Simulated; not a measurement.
Reactions of `[CH3][AlH][O][SiH3]`.

Computed with an electronic-structure code on PBE0-D4/def2-TZVP structures; ΔE is electronic, products minus reactants. CCSD(T)/CBS adds triple-zeta CCSD(T) − MP2 to the extrapolated MP2 energy (def2 sets, frozen cores). This one scheme is used for every species. No spin–orbit coupling; open shells (•) take unrestricted orbitals. def2 core potentials past Kr. For I, Se, Sn outer-core shells are correlated without core-valence functions, which leaves a few kJ/mol of doubt a bond. Scalar relativity is left out up to krypton. Each species was taken in one conformer, which may not be the lowest. Close contacts that the SMILES don't draw, and that count in the energies: H···Al 1.94 Å in `B[Se][AlH][CH3]`.

Problem. Order these by ΔE at CCSD(T)/CBS, lowest first. (Estimate.)
A. `[CH3][AlH][O][SiH3]` + `CBN` → `CB(N)[SiH3]` + `[CH3][AlH][OH]`
B. `[CH3][AlH][O][SiH3]` + `[SiH3]C1[SiH2]S1` → `[SiH3]C1([SiH3])[SiH2]S1` + `[CH3][AlH][OH]`
C. `[CH3][AlH][O][SiH3]` + `[Cl][SnH2][SeH]` → `C[Se][SnH2][Cl]` + `[AlH2][O][SiH3]`
D. `[CH3][AlH][O][SiH3]` + `B[SeH]` → `B[Se][AlH][CH3]` + silanol
E. `[CH3][AlH][O][SiH3]` + HI → `[CH3][AlH][I]` + silanol
F. `[CH3][AlH][O][SiH3]` + `F[C](F)F`• → `[CH3][Al][O][SiH3]`• + trifluoromethane

Solution. F (-105.7 kJ/mol), E (+1.6 kJ/mol), D (+37.0 kJ/mol), C (+51.1 kJ/mol), B (+86.7 kJ/mol), A (+124.5 kJ/mol).

Largest T1 diagnostic: 0.014, for `F[C](F)F`•.

Wall-clock times of runs on species here (2 to 13 atoms): PBE0-D4/def2-TZVP relaxation (17 runs), 2 s to 1.8 min each; PBE0-D4/def2-TZVP vibrational analysis (15 runs), 3.6 s to 3.9 min each. They ran on 2 to 4 threads of various Arm Neoverse and Intel Xeon processors (where recorded). Some hosts were shared with other jobs. The program was a development build.
